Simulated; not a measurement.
Cost and result up the ladder for C17H40Si17, a nanocrystal cut from wurtzite SiC (hydrogen-capped) (74 atoms). Charge 0, multiplicity 1. Geometry: PBE-D4/def2-SVP.

```xyz
74

C     1.862   -3.930    0.666
Si    0.431   -4.269   -0.520
Si    1.524   -2.284   -2.630
C     0.022   -2.713   -1.529
Si   -1.467   -3.085   -2.648
C    -1.962   -1.545   -3.621
Si    1.563   -2.422    1.770
C     0.085   -2.766    2.920
Si    2.683   -0.453   -0.394
C     2.141   -0.545   -2.213
C     1.188   -0.879    0.710
Si   -0.344   -1.229   -0.376
Si   -1.332   -1.559    2.581
C    -1.842   -1.602    0.751
Si    0.776    0.737   -2.533
C    -0.725    0.315   -1.436
Si   -2.260   -0.037   -2.517
Si   -3.247   -0.364    0.433
C    -3.758   -0.368   -1.389
Si    3.836    1.357    1.865
C     3.309    1.285    0.040
C     2.325    0.937    2.942
Si    0.804    0.596    1.866
C    -0.718    0.197    2.952
Si    1.935    2.548   -0.308
C     1.380    2.488   -2.123
C     0.438    2.138    0.799
Si   -1.104    1.786   -0.273
Si   -2.082    1.484    2.682
C    -2.584    1.361    0.860
Si   -0.003    3.753   -2.440
C    -1.484    3.313   -1.329
Si    0.078    3.615    1.941
C    -1.415    3.220    3.053
H     2.024   -4.818    1.313
H     2.792   -3.780    0.077
H     0.761   -5.402   -1.460
H    -0.782   -4.692    0.275
H     2.631   -3.289   -2.419
H     1.142   -2.360   -4.089
H    -1.123   -4.227   -3.573
H    -2.636   -3.536   -1.804
H    -1.165   -1.312   -4.360
H    -2.890   -1.753   -4.197
H     2.805   -2.157    2.587
H    -0.263   -3.812    2.785
H     0.391   -2.660    3.983
H     3.798   -1.449   -0.164
H     3.014   -0.312   -2.862
H    -2.524   -1.890    3.447
H    -2.221   -2.623    0.521
H     0.383    0.681   -3.993
H    -2.524    1.168   -3.389
H    -4.429   -0.702    1.312
H    -4.222   -1.343   -1.653
H    -4.534    0.412   -1.539
H     4.951    0.370    2.108
H     4.352    2.736    2.190
H     4.187    1.519   -0.604
H     2.540    0.043    3.565
H     2.106    1.776    3.634
H    -0.399    0.232    4.017
H     2.441    3.937    0.014
H     2.250    2.727   -2.775
H    -3.265    1.187    3.572
H    -3.392    2.100    0.661
H    -0.402    3.712   -3.894
H     0.498    5.141   -2.130
H    -2.380    3.112   -1.952
H    -1.729    4.168   -0.665
H     1.297    3.918    2.778
H    -0.191    4.846    1.111
H    -1.124    3.283    4.123
H    -2.221    3.967    2.894
```

The program on 4 threads of AMD EPYC 7R13 on a shared host and a share (37 GiB) of an NVIDIA H100 80GB HBM3. Times are rough, and most runs start from the orbitals of an earlier one. ωB97X-V/def2-SVP serves as the yardstick here, not as an exact answer. Differences are given only for rows in sets of like size (and for xTB, whose basis is part of the method), since another set adds its own error. Binding counts from free atoms at the same level (C triplet, Si triplet, H doublet; other spins of the atoms weren't run), without zero-point energy or a counterpoise term.

Correlated methods freeze 102 core orbitals. The rows differ in basis, and correlated rows in double-zeta sets carry the largest basis error. Single mean-field runs in def2-SVP, def2-mTZVP are fitted with def2-universal-jkfit.

Correlated methods converge slowly with the basis, most of all in double-zeta sets.

```csv
level,functions,wall time,binding energy per atom (eV),difference from ωB97X-V/def2-SVP (eV)
PBE-D4/def2-SVP (with forces),744,7 s,4.30,0.03
r2SCAN-D4/def2-SVP,744,7.5 s,4.25,-0.02
PBE0-D4/def2-SVP (with forces),744,9 s,4.28,0.01
r2SCAN-D4/def2-mTZVP,817,10 s,4.19,–
CAM-B3LYP-D4/def2-SVP,744,14 s,4.23,-0.04
MP2/def2-SVP,744,15 s,4.06,-0.21
ωB97X-V/def2-SVP,744,20 s,4.27,0.00
```
